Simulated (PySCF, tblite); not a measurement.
Isomers of C6H8ClNS. Method: GFN2-xTB as coded in tblite; computed harmonic values from a numerical Hessian at the method's own geometry, unscaled. Against measured fundamentals such values can be off by several per cent, at times by over 20. One conformer each.

Electronic energies: PBE0/pcSseg-1 single points on the GFN2-xTB geometries (PySCF, gas phase).

```json
{"SMILES": "CSCC/C(Cl)=C\\C#N", "electronic energy, lowest = 0 (kJ/mol)": "81.6"}
{"SMILES": "C[C@H](Cl)Cc1cnsc1", "electronic energy, lowest = 0 (kJ/mol)": "0.0"}
{"SMILES": "CSCC/C(Cl)=C/C#N", "electronic energy, lowest = 0 (kJ/mol)": "85.4"}
```

Question: How do GFN2-xTB zero-point energies change the relative energies?

Answer: 
```
            SMILES  ZPE (kJ/mol)  of it from modes above 1550 cm⁻¹  electronic (kJ/mol)  with ZPE, lowest = 0 (kJ/mol)  lowest mode (cm⁻¹)  rings
C[C@H](Cl)Cc1cnsc1         335.7                             154.7                  0.0                            0.0                  34      1
  CSCC/C(Cl)=C\C#N         326.5                             168.5                 81.6                           72.4                  19      0
  CSCC/C(Cl)=C/C#N         326.2                             168.5                 85.4                           75.8                  26      0
```

The zero-point energies span 9.5 kJ/mol, from `CSCC/C(Cl)=C/C#N` to `C[C@H](Cl)Cc1cnsc1`. The order is unchanged.

Question: And how do the electronic energies of GFN2-xTB itself compare?

Answer: `C[C@H](Cl)Cc1cnsc1` 0.0; `CSCC/C(Cl)=C\C#N` 155.1; `CSCC/C(Cl)=C/C#N` 161.1 kJ/mol, lowest = 0. Against the energies above, taken from the same isomer `C[C@H](Cl)Cc1cnsc1`, the largest difference is 75.7 kJ/mol.

Wall-clock times with 17 atoms in the input: PBE0/pcSseg-1 NMR shielding in PySCF (3 runs), 73 to 82 s each. They ran on one thread of Intel Xeon Platinum 8259CL. The hosts were shared, so the times are rough.
